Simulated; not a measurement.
Initial-state core-level shifts of the uranium ion U3+ when its valence configuration changes from [Rn] 5f3. Method: scalar-relativistic Kohn-Sham, PBE, spin-polarised, spherical densities, finite nucleus; open shells are filled with parallel spins first (spin-orbit coupling, left out, can overturn this in heavy ions); Fermi nuclear charge, rms radius 5.8571 fm; computed with a radial shooting solver on a logarithmic mesh with Libxc functionals. Shifts are changes of the shell-averaged eigenvalues in eV (positive: less bound); the change of the density at the nucleus, which sets a Mossbauer isomer shift, is in e/bohr^3, on a base of 6.766e+06.

\begin{tabular}{lrrrrr}
valence & 3d & 4s & 4d & 6s & density at nucleus \\ \hline
5f2.5 7s0.5 & -3.659 & -3.624 & -3.616 & -2.518 & +189.3 \\
5f1 7s2 & -15.742 & -15.545 & -15.499 & -10.386 & +857.6 \\
5f2 6d1 & -5.489 & -5.441 & -5.423 & -3.213 & +89.1 \\
5f1 6d2 & -11.356 & -11.235 & -11.192 & -6.444 & +186.7 \\
5f1 7s1 7p1 & -16.964 & -16.767 & -16.720 & -11.527 & +548.0 \\
5f1 6d1 7s1 & -13.511 & -13.353 & -13.309 & -8.389 & +518.4 \\
5f2 7s1 & -7.502 & -7.423 & -7.405 & -5.084 & +397.2 \\
6d1 7s2 & -22.224 & -21.912 & -21.832 & -13.741 & +1003.5 \\
\end{tabular}

Time and hardware: 9 timed runs behind this took 0.24 to 0.26 s of wall time each (median 0.25 s), on one thread (processor not recorded).
